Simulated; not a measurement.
The numbers below are computed, except where a source is named.
All-electron atom: neutral fermium in [Rn] 5f12 7s2. Level of theory: Dirac Kohn-Sham, LB94 model potential, spin-unpolarised, spherical densities, finite nucleus; open shells fill j = l - 1/2 first; Fermi nuclear charge, rms radius 5.89 fm (estimated from 0.836 A^(1/3) + 0.57 fm) (a radial shooting solver on a logarithmic mesh with Libxc functionals).

Unscreened Slater integrals over Kohn-Sham orbitals (cm^-1). Large and small components are both included.

integral,value
"F0(7s1/2,7s1/2)",55746
"F0(7s1/2,5f7/2)",71243
"G3(7s1/2,5f7/2)",4018.0
"F0(7s1/2,5f5/2)",71467
"G3(7s1/2,5f5/2)",3677.8
"F0(7s1/2,6p3/2)",68650
"G1(7s1/2,6p3/2)",8980.4
"F0(5f7/2,5f7/2)",177860
"F2(5f7/2,5f7/2)",86646
"F4(5f7/2,5f7/2)",56149
"F6(5f7/2,5f7/2)",41092
"F0(5f7/2,5f5/2)",181130
"F2(5f7/2,5f5/2)",88413
"F4(5f7/2,5f5/2)",57361
"G2(5f7/2,5f5/2)",88259
"G4(5f7/2,5f5/2)",57282
"G6(5f7/2,5f5/2)",41951
"F0(5f7/2,6p3/2)",134980
"F2(5f7/2,6p3/2)",56740
"G2(5f7/2,6p3/2)",35963
"G4(5f7/2,6p3/2)",26426
"F0(5f5/2,5f5/2)",184560
"F2(5f5/2,5f5/2)",90362
"F4(5f5/2,5f5/2)",58718
"F0(5f5/2,6p3/2)",136320
"F2(5f5/2,6p3/2)",56137
"G2(5f5/2,6p3/2)",34123
"G4(5f5/2,6p3/2)",25302
"F0(6p3/2,6p3/2)",117810
"F2(6p3/2,6p3/2)",64020

Timing: the run behind this took 3.7 s (wall time) on one thread (processor not recorded).
